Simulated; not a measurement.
Q: Name a neutral molecule of B, C, O and H with HOMO energy (ωB97M-V/def2-TZVPP) between -10.20 and -9.90 eV and LUMO energy (PBE0/def2-TZVPP) between -0.50 and -0.20 eV (PBE0-D4/def2-TZVP geometry).

A: `CC1BO1` (-10.12 eV, -0.38 eV); `OCB1C=C1` (-10.07 eV, -0.41 eV); `CB(C)CO` (-9.95 eV, -0.39 eV); `B1COCO1` (-10.03 eV, -0.24 eV). Other molecules can fit too; these were computed, each in one conformer that needn't be the lowest.

Wall-clock times of runs on species here: PBE0-D4/def2-TZVP vibrational analysis (3 runs), 78 s to 6.6 min each. They ran on 2 threads of various Arm Neoverse and Intel Xeon processors. Shared hosts; development build.
